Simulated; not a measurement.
`CC=C=S` + `N[SiH](N)O` → `CN[SiH](N)O` + `C=C=S`  (substitution at a C–C bond)

Isolated molecules relaxed with PBE0-D4/def2-TZVP; ΔE leaves out vibrations. CCSD(T)/CBS adds triple-zeta CCSD(T) − MP2 to the extrapolated MP2 energy (def2 sets, frozen cores). This one scheme is used for every species. DFT in def2-TZVPP. One conformer a species, not always the lowest.

| level | ΔE (kcal/mol) |
| --- | --- |
| PBE-D4 | 10.3 |
| ωB97X-V | 10.2 |
| CCSD(T)/def2-TZVPP | 10.9 |
| SCS-MP2/def2-QZVPP | 11.4 |

Problem. What does CCSD(T)/CBS give? (Best estimate.)

Solution. The program gave: +11.3 kcal/mol. The listed levels differ from it by -1.0, -1.1, -0.4, 0.1 kcal/mol.

Largest T1 diagnostic among the species: 0.017.

CCSD(T)/CBS has its own doubt, a few kJ/mol and more with outer-core shells, so smaller differences from it don't rank the levels.

Wall-clock times of runs on species here: CCSD(T)/def2-TZVPP single point (4 runs), 3.7 s to 4.5 min each. They ran on 2 to 4 threads of Arm Neoverse V1 or Intel Xeon 6975P-C (where recorded). Some shared hosts; development build.
